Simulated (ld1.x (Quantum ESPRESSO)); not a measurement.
**gold: RRKJ pseudisation with BP86, scalar-relativistic reference atom.**

ld1.x (Quantum ESPRESSO) 7.5 input, shortened:

```
&input
   title='Au', zed=79., rel=1, dft='BP', iswitch=3,
   config='[Xe] 4f14 5d9 6s2 6p0'
 /
 &inputp
   pseudotype=2, tm=.false., rho0=0.001, lloc=-2, rcloc=2.20,
   nlcc=.true., rcore=0.95
 /
3
6S  1  0   2.00   0.00  1.70  1.70  0.0
6P  2  1   0.00   0.00  2.40  2.40  0.0
5D  3  2   9.00   0.00  1.95  1.95  0.0
 &test
   configts(1)='5d9 6s2 6p0'
 /
```

All-electron outer shells of the reference configuration (BP86, scalar-relativistic, ld1.x):

| shell | level (eV) | outermost node (bohr) | outermost maximum (bohr) |
| --- | --- | --- | --- |
| 4f | -84.35 | – | 0.37 |
| 5p | -62.68 | 0.52 | 0.96 |
| 5d | -9.07 | 0.56 | 1.20 |
| 6s | -6.84 | 1.11 | 2.27 |
| 6p | -1.16 | 1.31 | 3.34 |

(1) Does the generator finish with these settings?

## Answers

(1) No. ld1.x (Quantum ESPRESSO) 7.5 stopped with "compute_chi: n is too large": the Bessel-function wave could not be built (negative determinant in compute_phi), and the routine for χ then failed on it.

Cost: the calculation behind this lasted 0.13 s of wall time on one thread (processor not recorded).
